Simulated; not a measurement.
The numbers below are computed, except where a source is named.
Ac3+, configuration [Rn].

Level of theory: scalar-relativistic Kohn-Sham, BLYP, spin-unpolarised, spherical densities, finite nucleus; Fermi nuclear charge, rms radius 5.6697 fm (a radial shooting solver on a logarithmic mesh with Libxc functionals).

Energy parts (hartree):
| part | energy |
|---|---|
| total | -25691.4066 |
| kinetic | 29791.5915 |
| electron-nucleus | -64601.7520 |
| Hartree | 9563.9744 |
| exchange-correlation | -445.2205 |

Orbitals (lengths in bohr, moments of r in powers of bohr; r(max) is where P^2 peaks):
| orbital | occ. | eigenvalue (hartree) | r(max) | <r> | <1/r> |
|---|---|---|---|---|---|
| 1s | 2 | -3932.936 | 0.008618 | 0.01433 | 115.7 |
| 2s | 2 | -726.8072 | 0.05080 | 0.06021 | 27.25 |
| 2p | 6 | -610.8752 | 0.04302 | 0.05562 | 23.16 |
| 3s | 2 | -181.8488 | 0.1435 | 0.1553 | 10.07 |
| 3p | 6 | -149.3639 | 0.1455 | 0.1588 | 8.909 |
| 3d | 10 | -119.6345 | 0.1187 | 0.1442 | 8.297 |
| 4s | 2 | -45.77375 | 0.3204 | 0.3378 | 4.381 |
| 4p | 6 | -35.14291 | 0.3408 | 0.3625 | 3.884 |
| 4d | 10 | -23.92432 | 0.3445 | 0.3774 | 3.507 |
| 4f | 14 | -11.85376 | 0.3019 | 0.3787 | 3.154 |
| 5s | 2 | -10.44453 | 0.6739 | 0.7141 | 1.944 |
| 5p | 6 | -7.23284 | 0.7483 | 0.8044 | 1.680 |
| 5d | 10 | -3.73982 | 0.8567 | 0.9602 | 1.372 |
| 6s | 2 | -2.27569 | 1.458 | 1.588 | 0.8245 |
| 6p | 6 | -1.50777 | 1.735 | 1.927 | 0.6671 |
| 6d | 0 | -0.76839 | 2.403 | 2.760 | 0.4564 |
| 5f | 0 | -0.76272 | 1.241 | 1.707 | 0.7775 |
| 7s | 0 | -0.75767 | 3.289 | 3.489 | 0.3642 |

The highest occupied level is 6p at -41.028 eV. The electron density at the nucleus is 5.312e+06 e/bohr^3 (large components only). For comparison, the ionisation energy in NIST's Atomic Spectra Database is 45 eV (semi-empirical). In exact Kohn-Sham theory the highest level is minus the ionisation energy, but local and semilocal functionals leave it too shallow, through self-interaction and a potential that decays too fast; potentials with the right tail come closer. Summed over all electrons, <r^2> = 52.19 bohr^2, which gives a Langevin (diamagnetic) susceptibility term of -41.3 x 10^-6 cm^3/mol. The density falls to 0.001 e/bohr^3 at r = 3.70 bohr.

Beside tabulated values, note that scalar-relativistic runs lack spin-orbit coupling.

The calculation behind this needed 0.24 s (wall time) on one thread (processor not recorded).
